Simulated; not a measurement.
Which method gave which barrier?

Saddle point of C₃H₁₁Al, singlet (C₂H₇Al ([CH3][AlH][CH3]) + CH₄ → C₃H₉Al ([CH3][Al]([CH3])[CH3]) + H₂; bonds formed: Al1–C6, H2–H5; bonds broken: Al1–H2, H5–C6), PBE0-D4/def2-TZVP structure:

```json
{"atom": "Al1", "x (Å)": "0.2076", "y (Å)": "-0.1973", "z (Å)": "-0.2647"}
{"atom": "H2", "x (Å)": "1.4658", "y (Å)": "0.8996", "z (Å)": "-0.8050"}
{"atom": "C3", "x (Å)": "0.9939", "y (Å)": "-1.5701", "z (Å)": "0.8754"}
{"atom": "C4", "x (Å)": "-1.1306", "y (Å)": "-0.3876", "z (Å)": "-1.6703"}
{"atom": "H5", "x (Å)": "0.8349", "y (Å)": "1.3321", "z (Å)": "-0.0779"}
{"atom": "C6", "x (Å)": "-0.2453", "y (Å)": "1.5346", "z (Å)": "0.9171"}
{"atom": "H7", "x (Å)": "1.4503", "y (Å)": "-2.3741", "z (Å)": "0.2907"}
{"atom": "H8", "x (Å)": "0.2341", "y (Å)": "-2.0303", "z (Å)": "1.5155"}
{"atom": "H9", "x (Å)": "1.7672", "y (Å)": "-1.1573", "z (Å)": "1.5292"}
{"atom": "H10", "x (Å)": "-0.8235", "y (Å)": "-1.1106", "z (Å)": "-2.4315"}
{"atom": "H11", "x (Å)": "-2.0827", "y (Å)": "-0.7389", "z (Å)": "-1.2594"}
{"atom": "H12", "x (Å)": "-1.3224", "y (Å)": "0.5629", "z (Å)": "-2.1758"}
{"atom": "H13", "x (Å)": "-0.6714", "y (Å)": "2.4252", "z (Å)": "0.4511"}
{"atom": "H14", "x (Å)": "-1.0849", "y (Å)": "0.9837", "z (Å)": "1.3641"}
{"atom": "H15", "x (Å)": "0.4071", "y (Å)": "1.8280", "z (Å)": "1.7417"}
```

Computed with an electronic-structure code (basis: def2-TZVPP, with def2-QZVPP for the basis limit); correlated methods freeze the cores. Extrapolation: Hartree–Fock as exp(−7.88 √X), correlation as X^−2.97. Four methods, as single points on the PBE0-D4 structures, gave these electronic barriers from the start structure: 21.30, 30.22, 37.61, 48.39 kcal/mol.

The methods were, in alphabetical order, BHLYP-D4, HF, PBE0-D4, SPW92. Which gave which? (A judgement: the text doesn't fix the answer.)

The calculation gives: SPW92 21.30; PBE0-D4 30.22; BHLYP-D4 37.61; HF 48.39 kcal/mol. For comparison, CCSD(T) at an estimated basis limit (MP2 extrapolated from triple and quadruple zeta, plus CCSD(T) − MP2 in triple zeta) gives 34.56 kcal/mol.

No T1 diagnostic of these runs exceeds 0.010. The start structure is not quite a true minimum (one mode of 42i cm⁻¹).

Labels in which every atom is bracketed show which atoms are joined, not bond orders.

For scale, one of the runs: CCSD(T)/def2-TZVPP, 289 basis functions, launched by `dft run in.yaml --threads 8 --pin off --events-out ev --progress --plain --max-ram 19148MiB`. Hardware: 8 CPU threads of an Intel Xeon Platinum 8375C, shared host. Wall time 46 s; peak host memory 8.8 GiB.
